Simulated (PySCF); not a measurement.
**ThS at RHF-CCSD(T)**

Level: RHF-CCSD(T). basis Th ANO-RCC-VDZP, S ANO-RCC-VDZP; spin-free X2C with a Gaussian nucleus; PySCF 2.14.

```json
{
  "state": "singlet, about 0.2 electrons in the 5f shell (Mulliken)",
  "bond length": "2.388 Å",
  "harmonic wavenumber": "470 cm⁻¹",
  "force constant": "3.66 mdyn/Å",
  "rotational constant Be": "0.1052 cm⁻¹",
  "anharmonicity ωexe": "0.957 cm⁻¹",
  "vibration–rotation constant αe": "0.000289 cm⁻¹",
  "well depth De to Th (6d2 7s2) + S": "6.07 eV",
  "dissociation energy D0": "6.04 eV"
}
```

Correlated steps freeze 39 core orbitals. Correlated levels converge slowly with the basis: in double zeta they bind strong bonds too weakly, by up to about 1 eV, and carry superposition errors of some tenths. These are scalar-relativistic numbers at best; spin–orbit coupling would shift them, the dissociation energy most. Where the molecule has an RHF reference, its open-shell atoms are computed with UHF. The CCSD T1 diagnostic is raised, a sign that a single reference may not be enough here.
